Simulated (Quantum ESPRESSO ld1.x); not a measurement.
Values are calculated unless marked as measured or tabulated.
The berkelium ion Bk2+, configuration [Rn] 5f7 6f2 (not the ground configuration). Level of theory: Dirac Kohn-Sham, exchange-only LDA, spin-unpolarised, spherical densities, point nucleus; open shells fill j = l - 1/2 first (ld1.x of Quantum ESPRESSO 7.5).

Radial electron density D(r) = 4 pi r^2 rho(r):

| r (bohr) | D(r) (e/bohr) |
|---|---|
| 0.000612 | 16.90 |
| 0.0007182 | 20.74 |
| 0.0008496 | 25.63 |
| 0.000997 | 31.21 |
| 0.001179 | 38.17 |
| 0.001384 | 45.96 |
| 0.001637 | 55.44 |
| 0.001937 | 66.27 |
| 0.002273 | 77.77 |
| 0.002689 | 90.89 |
| 0.003155 | 104.0 |
| 0.003732 | 117.9 |
| 0.00438 | 130.4 |
| 0.005181 | 141.7 |
| 0.006129 | 150.2 |
| 0.007193 | 154.7 |
| 0.008508 | 155.1 |
| 0.009985 | 151.5 |
| 0.01181 | 145.0 |
| 0.01386 | 138.6 |
| 0.0164 | 135.0 |
| 0.0194 | 137.9 |
| 0.02276 | 148.1 |
| 0.02692 | 164.6 |
| 0.0316 | 180.5 |
| 0.03738 | 189.9 |
| 0.04386 | 186.8 |
| 0.05189 | 172.8 |
| 0.06138 | 158.1 |
| 0.07203 | 155.3 |
| 0.0852 | 168.0 |
| 0.09999 | 183.7 |
| 0.1183 | 184.1 |
| 0.1388 | 161.9 |
| 0.1642 | 131.2 |
| 0.1942 | 119.0 |
| 0.2279 | 129.0 |
| 0.2696 | 138.0 |
| 0.3164 | 123.6 |
| 0.3743 | 89.36 |
| 0.4392 | 61.18 |
| 0.5196 | 48.89 |
| 0.6146 | 46.11 |
| 0.7213 | 41.12 |
| 0.8532 | 31.87 |
| 1.001 | 23.48 |
| 1.184 | 17.26 |
| 1.39 | 12.78 |
| 1.644 | 8.449 |
| 1.945 | 4.704 |
| 2.283 | 2.256 |
| 2.7 | 0.9555 |
| 3.169 | 0.5391 |
| 3.748 | 0.4771 |
| 4.399 | 0.4834 |
| 5.203 | 0.4293 |
| 6.155 | 0.3044 |
| 7.223 | 0.1704 |
| 8.545 | 0.06789 |
| 10.03 | 0.02009 |
| 11.86 | 0.003704 |
| 13.92 | 0.0004730 |

D(r) has 5 maxima, at r = 0.00792, 0.0389, 0.109, 0.267, 4.26 bohr, and minima at 0.0167, 0.0687, 0.193, 3.69 bohr, inside which lie 2.09, 10.85, 30.28, 93.45 electrons.

The calculation behind this took 1.3 s of wall time on one thread (processor not recorded).
